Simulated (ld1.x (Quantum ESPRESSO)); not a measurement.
**How hard is this Md TM semilocal potential?**

ld1.x (Quantum ESPRESSO) 7.5 input, shortened:

```
&input
   title='Md', zed=101., rel=1, dft='PBE', iswitch=3,
   config='[Rn] 5f13 6d0 7s1 7p0'
 /
 &inputp
   pseudotype=1, tm=.true., lloc=1,
   nlcc=.true., rcore=1.00
 /
4
6S  1  0   2.00   0.00  1.65  1.65  0.0
6D  3  2   0.00   0.00  2.90  2.90  0.0
5F  4  3  13.00   0.00  1.05  1.05  0.0
6P  2  1   6.00   0.00  2.05  2.05  0.0
 &test
   configts(1)='5f13 6s2 6p6 6d0 7s1 7p0'
 /
```

Occupied shells without a wave of their own: 7s. They enter only through the test configuration that unscreens the potential, and ld1.x also counts them in the model core charge.

The pseudo-atom Hamiltonian at the reference potential is diagonalised in spherical Bessel functions j_l(qr) that vanish at 20 bohr, with q² up to the cutoff. All-electron valence levels (Ry): 6s -5.0701, 7s -0.7115, 6d -0.4485, 5f -0.9050, 6p -2.3670, 7p -0.3784.

Task: How do the lowest levels (Ry) of each channel move with the cutoff, and are there ghosts?

Result:

```csv
cutoff (Ry),s #1,s #2,d #1,f #1,f #2,p #1,p #2,Σ f·Δε (mRy)
8,-4.6630,-0.7127,-0.4268,-0.0706,0.0223,-2.2898,-0.3705,12164.5
18,-4.9661,-0.7310,-0.4485,-0.0711,0.0211,-2.3510,-0.3816,11167.0
35,-5.0475,-0.7481,-0.4485,-0.0718,0.0187,-2.3664,-0.3827,10885.2
55,-5.0670,-0.7491,-0.4485,-0.0755,0.0043,-2.3670,-0.3828,10793.7
90,-5.0696,-0.7498,-0.4485,-0.5208,-0.0683,-2.3670,-0.3828,4998.2
140,-5.0701,-0.7498,-0.4485,-0.8658,-0.0692,-2.3670,-0.3828,512.4
230,-5.0701,-0.7498,-0.4485,-0.9051,-0.0693,-2.3670,-0.3828,1.2
400,-5.0701,-0.7498,-0.4485,-0.9052,-0.0693,-2.3670,-0.3828,0.0
```

Result: no extra level below or beside the all-electron valence levels (s, d, f, p tested); the semilocal form is local in each channel, so this says nothing of the separable form that plane-wave codes build from it; 10 mRy is reached at 200 Ry and 1 mRy at 300 Ry.

The potential misses its own reference levels by up to 0.5 eV. ld1.x takes every shell without a wave as core, so the model core holds the 7s electrons as well and exchange and correlation see them twice. This cancels in the reference configuration, but the file is broken for other ones, and its errors say nothing about a proper core correction. 1 of 7 tests not solved or not reliable.

Timing: the calculation behind this took 2.6 s (wall time) on one thread (processor not recorded).
